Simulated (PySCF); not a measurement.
Isomers of C6H10N2Si, mass 138.061 u with the commonest isotopes. Theory: PBE0/pcSseg-1 in PySCF (dipole) on a GFN2-xTB geometry, gas phase. One conformer each, none proved a minimum here; rigid rotors.

Question: Order these by radius of gyration √(Σ m r²/M), smallest first.
A. `[N:1]#[C:2][CH2:3][SiH2:4][NH:5][C@@H:6]1[C@@H:7]2[CH2:8][C@H:9]12` with C2–C3–Si4–N5 -175°, C3–Si4–N5–C6 180°, Si4–N5–C6–C7 -54°
B. `[CH3:1][NH:2][C@@H:3]1[SiH2:4][C@@:5]12[CH2:6][C@H:7]2[C:8]#[N:9]` with C1–N2–C3–Si4 -78°
C. `[CH:1]#[C:2][C@H:3]([C:4]#[N:5])[CH2:6][SiH2:7][NH:8][CH3:9]` with C2–C3–C6–Si7 64°, C3–C6–Si7–N8 82°, C6–Si7–N8–C9 175°
D. `[CH3:1][NH:2][C@@H:3]1[CH:4]=[CH:5][C@@H:6]([C:7]#[N:8])[SiH2:9]1` with C1–N2–C3–C4 53°

Answer: B (2.198 Å), D (2.225 Å), C (2.309 Å), A (2.620 Å).

Question: Order these by rotational constant A, largest first.
A. `[CH3:1][NH:2][C@@H:3]1[CH:4]=[CH:5][C@@H:6]([C:7]#[N:8])[SiH2:9]1` with C1–N2–C3–C4 53°
B. `[N:1]#[C:2][CH2:3][SiH2:4][NH:5][C@@H:6]1[C@@H:7]2[CH2:8][C@H:9]12` with C2–C3–Si4–N5 -175°, C3–Si4–N5–C6 180°, Si4–N5–C6–C7 -54°
C. `[CH3:1][NH:2][C@@H:3]1[SiH2:4][C@@:5]12[CH2:6][C@H:7]2[C:8]#[N:9]` with C1–N2–C3–Si4 -78°
D. `[N:1]#[C:2][SiH2:3][C@@H:4]1[CH2:5][CH:6]=[N:7][CH2:8][CH2:9]1` with C2–Si3–C4–C5 -68°, Si3–C4–C5–C6 -76°, C4–C5–C6–N7 -19°, C6–N7–C8–C9 -11°, N7–C8–C9–C4 42°
E. `[CH3:1][N:2]([CH3:3])[C@@H:4]1[CH:5]=[CH:6][Si@H:7]1[C:8]#[N:9]` with C1–N2–C4–C5 -59°
F. `[CH:1]#[C:2][C@H:3]([C:4]#[N:5])[CH2:6][SiH2:7][NH:8][CH3:9]` with C2–C3–C6–Si7 64°, C3–C6–Si7–N8 82°, C6–Si7–N8–C9 175°

Answer: B (4738 MHz), A (3096 MHz), D (2774 MHz), E (2416 MHz), F (2019 MHz), C (1713 MHz).

Question: Order these by rotational constant C, smallest first.
A. `[CH3:1][N:2]([CH3:3])[C@@H:4]1[CH:5]=[CH:6][Si@H:7]1[C:8]#[N:9]` with C1–N2–C4–C5 -59°
B. `[CH3:1][NH:2][C@@H:3]1[SiH2:4][C@@:5]12[CH2:6][C@H:7]2[C:8]#[N:9]` with C1–N2–C3–Si4 -78°
C. `[N:1]#[C:2][CH2:3][SiH2:4][NH:5][C@@H:6]1[C@@H:7]2[CH2:8][C@H:9]12` with C2–C3–Si4–N5 -175°, C3–Si4–N5–C6 180°, Si4–N5–C6–C7 -54°
D. `[CH:1]#[C:2][C@H:3]([C:4]#[N:5])[CH2:6][SiH2:7][NH:8][CH3:9]` with C2–C3–C6–Si7 64°, C3–C6–Si7–N8 82°, C6–Si7–N8–C9 175°

Answer: C (559.2 MHz), A (734.8 MHz), D (760.3 MHz), B (806.3 MHz).

```tsv
SMILES	point group	Ia (u·Å²)	Ib (u·Å²)	Ic (u·Å²)	κ	μa (D)	μb (D)	μc (D)
CN[C@@H]1[SiH2][C@@]12C[C@H]2C#N	C1	294.94	412.27	626.80	-0.08	3.14	2.99	0.30
CN[C@@H]1C=C[C@@H](C#N)[SiH2]1	C1	163.23	570.97	632.50	-0.93	4.62	1.06	0.90
C#C[C@H](C#N)C[SiH2]NC	C1	250.30	556.63	664.70	-0.77	0.84	2.25	0.92
N#C[SiH2][C@@H]1CC=NCC1	C1	182.16	570.71	625.53	-0.92	2.57	1.71	1.36
CN(C)[C@@H]1C=C[Si@H]1C#N	C1	209.16	557.23	687.75	-0.80	3.71	1.19	0.80
N#CC[SiH2]N[C@@H]1[C@@H]2C[C@@H]21	C1	106.67	884.92	903.70	-0.99	5.02	2.31	1.17
```

Time and hardware: 6 timed runs behind this (PBE0/pcSseg-1 NMR shielding; inputs of 19 atoms) took 39 to 87 s of wall time each (median 70 s), on one thread of various Arm Neoverse and Intel Xeon processors. The hosts were shared with other jobs, which can slow a run.
